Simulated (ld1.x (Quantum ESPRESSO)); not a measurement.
# Cm, PAW: configuration errors across variants

ld1.x (Quantum ESPRESSO) 7.5 input, shortened:

```
&input
   title='Cm', zed=96., rel=1, dft='PBE', iswitch=3,
   config='[Rn] 5f7 6d1 7s2 7p0'
 /
 &inputp
   pseudotype=3, lpaw=.true., tm=.true., lloc=-1, rcloc=1.85,
   nlcc=.true., rcore=1.50,
   which_augfun='BESSEL', rmatch_augfun=1.40
 /
8
6S  1  0   2.00   0.00  1.75  2.00  0.0
7S  2  0   2.00   0.00  1.75  2.00  0.0
6P  2  1   6.00   0.00  2.20  2.60  0.0
7P  3  1   0.00   0.00  2.20  2.60  0.0
6D  3  2   1.00   0.00  1.80  2.35  0.0
6D  3  2   0.00   0.50  1.80  2.35  0.0
5F  4  3   7.00   0.00  1.25  1.60  0.0
5F  4  3   0.00   1.40  1.25  1.60  0.0
 &test
   configts(1)='5f7 6s2 6p6 6d1 7s2 7p0'
 /
```

All-electron excitation energies from the reference (eV): (1) 5f7 6s2 6p6 6d1 7s1 7p0 7.141; (2) 5f7 6s2 6p6 6d1 7s0 7p0 19.973; (3) 5f7 6s2 6p6 6d0 7s0 7p0 38.710; (4) 5f6 6s2 6p6 6d2 7s2 7p0 6.299; (5) 5f7 6s2 6p6 6d2 7s0 7p0 9.296; (6) 5f7 6s2 6p6 6d1 7s1.5 7p0 2.900; (7) 5f7 6s1 6p6 6d1 7s2 7p0 61.345.

The overlap operator is not positive definite (basis up to 400 Ry) in “base”, “core correction a·sin(br)/r model core inside 1.38 bohr”, “augmentation GAUSS, radius 1.05 bohr”, “waves 6s (bound): rcut 1.75, rcutus 2.94 bohr; 7s (bound): rcut 1.75, rcutus 2.94 bohr”, “waves 6d (bound): rcut 1.80, rcutus 3.52 bohr; 6d channel at 0.5 Ry: rcut 1.80, rcutus 3.52 bohr”, “all radii but the core radius scaled by about 1.09 (s 2.18, p 2.84, d 2.56, f 1.74 bohr, rcut 1.90/2.40/1.96/1.36); local potential all-electron potential smoothed inside 2.02 bohr (lloc = -1); augmentation BESSEL, radius 1.52 bohr”. Such files are unfit for use, however small their errors in these radial tests.

Tests that are not counted but printed errors over 1 eV. “all radii but the core radius scaled by about 1.09 (s 2.18, p 2.84, d 2.56, f 1.74 bohr, rcut 1.90/2.40/1.96/1.36); local potential all-electron potential smoothed inside 2.02 bohr (lloc = -1); augmentation BESSEL, radius 1.52 bohr”: 5f6 6s2 6p6 6d2 7s2 7p0 (solver errors, printed error -2355 eV).

2 further variants failed, have other tests or too few solved ones, and are left out.

Errors AE − PS in meV (a dash: test not solved or not reliable):

```csv
change,(1),(2),(3),(4),(5),(6),(7),bound ghosts
base,-3.9,-11,-18,+268,-7.0,-1.7,-22,not determined (overlap not positive)
core correction a·sin(br)/r model core inside 1.38 bohr,-3.9,-11,-18,+312,-6.9,-1.7,-19,not determined (overlap not positive)
"augmentation GAUSS, radius 1.05 bohr",-2.3,-4.4,-18,–,–,–,–,not determined (overlap not positive)
"waves 6s (bound): rcut 1.75, rcutus 2.94 bohr; 7s (bound): rcut 1.75, rcutus 2.94 bohr",–,–,–,–,–,–,–,not determined (overlap not positive)
"waves 6p (bound): rcut 2.20, rcutus 3.92 bohr; 7p (bound): rcut 2.20, rcutus 3.92 bohr",-0.8,+12,+77,-15,+6.7,-1.2,-97,none
"waves 6d (bound): rcut 1.80, rcutus 3.52 bohr; 6d channel at 0.5 Ry: rcut 1.80, rcutus 3.52 bohr",-3.6,-9.1,-13,+283,+7.2,-1.6,-15,not determined (overlap not positive)
"all radii but the core radius scaled by about 1.09 (s 2.18, p 2.84, d 2.56, f 1.74 bohr, rcut 1.90/2.40/1.96/1.36); local potential all-electron potential smoothed inside 2.02 bohr (lloc = -1); augmentation BESSEL, radius 1.52 bohr",-3.7,-9.2,-11,–,-6.2,-1.6,+27,not determined (overlap not positive)
```

Give the same row for: local potential all-electron potential smoothed inside 1.80 bohr (lloc = -2).

-3.7, -9.9, -18, +308, -5.2, -1.6, -23; bound ghosts: none.

Timing: 8 timed runs behind this took 2 to 5.5 s of wall time each (median 3.8 s), on one thread (processor not recorded).
